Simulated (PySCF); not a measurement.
Someone meant to run CASSCF(4,3)/STO-3G in PySCF on CH$_{5}$BrSn (SMILES [CH3][SnH2][Br]), singlet, geometry from GFN2-xTB (such geometries of metal compounds can be far from the true shape) (all electrons, no relativity).

Input for PySCF:
```python
from pyscf import gto, scf, mcscf
import numpy

mol = gto.M(
    atom='''
Sn   -0.28179657   -0.76548953    0.24202576
C    -2.36579396   -0.17329899    0.27080454
Br    1.02650368    1.22007410   -0.43993102
H     0.12466349   -1.96348061   -0.89165039
H     0.37191544   -1.22239014    1.74189340
H    -2.49790301    0.62886052    0.98925822
H    -2.99280338   -1.01154073    0.54705195
H    -2.64890928    0.18022777   -0.71508302
''',
    basis='sto-3g',
    verbose=4,
)

mf = scf.RHF(mol)
mf.kernel()
mc = mcscf.CASSCF(mf, 3, 5)
mc.fix_spin_(ss=0.0)
mc.kernel()
occ = numpy.linalg.eigvalsh(mc.fcisolver.make_rdm1(mc.ci, mc.ncas, mc.nelecas))[::-1]
ss = mc.fcisolver.spin_square(mc.ci, mc.ncas, mc.nelecas)[0]
print('natural occupations', occ.round(4), ' <S^2>', round(ss, 4))
```

It wrote (shortened):

```
ecp = {}

******** <class 'pyscf.scf.hf.RHF'> ********
method = RHF
initial guess = minao
damping factor = 0
level_shift factor = 0
DIIS = <class 'pyscf.scf.diis.CDIIS'>
diis_start_cycle = 1
diis_space = 8
diis_damp = 0
SCF conv_tol = 1e-09
SCF conv_tol_grad = None
SCF max_cycles = 50
direct_scf = True
direct_scf_tol = 1e-13
Set gradient conv threshold to 3.16228e-05
Initial guess from minao.
init E= -8527.44235948592
  HOMO = -0.63542473833946  LUMO = -0.273858567925852  gap/eV = 9.83872
cycle= 1 E= -8548.28347094333  delta_E= -20.8  |g|= 0.394  |ddm|=  3.1
  HOMO = -0.218704013382752  LUMO = 0.350185840168017  gap/eV = 15.48028
cycle= 2 E= -8548.36133061468  delta_E= -0.0779  |g|= 0.0736  |ddm|= 0.853
  HOMO = -0.280135716427789  LUMO = 0.314918910118244  gap/eV = 16.19226
cycle= 3 E= -8548.36468135982  delta_E= -0.00335  |g|= 0.0166  |ddm|= 0.177
  HOMO = -0.286928681966563  LUMO = 0.312530390725082  gap/eV = 16.31211
cycle= 4 E= -8548.36490331238  delta_E= -0.000222  |g|= 0.0057  |ddm|= 0.0501
  HOMO = -0.28821280509177  LUMO = 0.311936677192729  gap/eV = 16.33090
cycle= 5 E= -8548.36492113377  delta_E= -1.78e-05  |g|= 0.000603  |ddm|= 0.0142
  HOMO = -0.28811799105885  LUMO = 0.311821704375272  gap/eV = 16.32519
cycle= 6 E= -8548.36492141659  delta_E= -2.83e-07  |g|= 6.56e-05  |ddm|= 0.00185
  HOMO = -0.288151563074999  LUMO = 0.311813222767007  gap/eV = 16.32587
cycle= 7 E= -8548.36492141996  delta_E= -3.37e-09  |g|= 1.02e-05  |ddm|= 0.000213
  HOMO = -0.288151347889719  LUMO = 0.311811490482765  gap/eV = 16.32582
cycle= 8 E= -8548.36492142007  delta_E= -1.15e-10  |g|= 2.01e-06  |ddm|= 4.56e-05
  HOMO = -0.288150929304397  LUMO = 0.311811637605474  gap/eV = 16.32581
Extra cycle  E= -8548.36492142007  delta_E= 9.09e-12  |g|= 8.72e-07  |ddm|= 7.35e-06
converged SCF energy = -8548.36492142007
Traceback (most recent call last):
  File "input.py", line 23, in <module>
  File "site-packages/pyscf/mcscf/mc1step.py", line 870, in kernel
  File "site-packages/pyscf/mcscf/casci.py", line 875, in check_sanity
  File "site-packages/pyscf/mcscf/casci.py", line 825, in ncore
AssertionError
```

Task: What went wrong, and how is it mended?

Result: The active electrons leave an odd number for the core. The run stops with an error: `AssertionError`. Mend: 4 active electrons.
```diff
 mf.kernel()
-mc = mcscf.CASSCF(mf, 3, 5)
+mc = mcscf.CASSCF(mf, 3, 4)
 mc.fix_spin_(ss=0.0)
```
The mended run converges to -8548.37217 Eh.
